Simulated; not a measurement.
A nudged elastic band was laid between two geometries of C2H2SSi (6 atoms, charge 0, multiplicity 1).

All numbers below come from an electronic-structure code, RKS PBE/STO-3G.

```json
{
  "movable images": "1",
  "climbing image": "yes",
  "spring": "5.0 eV/Å²",
  "optimiser": "quadratic models (default)",
  "start path": "through a guess of the saddle point",
  "force threshold": "0.05 eV/Å",
  "iteration limit": "60",
  "end points": "relaxed"
}
```

Image 0:

```xyz
6
Properties=species:S:1:pos:R:3
C 0.206 0.196 -0.776
C 0.450 -1.078 -0.420
S 0.096 -0.457 1.251
Si -1.208 1.120 0.135
H 0.809 -2.056 -0.766
H -0.353 2.273 0.576
```

Image 2:

```xyz
6
Properties=species:S:1:pos:R:3
C 0.019 0.736 -0.325
C 0.351 -0.564 -0.188
S -0.604 -1.238 1.231
Si -1.245 0.840 1.141
H 1.057 -1.196 -0.771
H 0.422 1.421 -1.089
```

(1) What changes between the two ends?

(2) What energy profile does the band end with?

(3) What is the geometry of the highest image?

The band took 17 iterations and roughly 27 core-seconds.

Results:

(1) Bonds broken: Si4–H6. Bonds formed: C1–H6.

(2) It converged. The highest image is number 1 of 0 to 2, 12.0 kcal/mol above the first end and 62.5 kcal/mol above the last; the last end lies 50.5 kcal/mol below the first. Neighbouring images differ by up to 2.7 eV, so the band resolves the path poorly. The order of the stationary point at the top wasn't checked. A band with more images between the same ends climbed to 1.83 eV, so this one has probably stepped over the top. So few images can step over the top or miss a turn of the path. The orbitals stay closed-shell, which can raise the energy where a bond breaks towards radicals; this wasn't checked here. Limits of this set-up: minimal basis.

```tsv
image	path coordinate (Å)	energy (kcal/mol)	Si4–H6 (Å)	C1–H6 (Å)
0	0.00	0.0	1.50	2.54
1	2.14	12.0	1.51	2.66
2	4.43	-50.5	2.84	1.10
```

(3) 
```xyz
6
Properties=species:S:1:pos:R:3
C -0.949 -0.419 -0.678
C 0.324 -0.805 -0.361
S -0.287 -0.654 1.335
Si -0.913 1.340 0.394
H 1.299 -1.129 -0.764
H 0.526 1.665 0.074
```

Time of the run: 27 s on 1 thread of Intel(R) Xeon(R) Platinum 8259CL CPU @ 2.50GHz (Skylake/Cascade Lake) (shared host), peak memory 0.1 GiB.
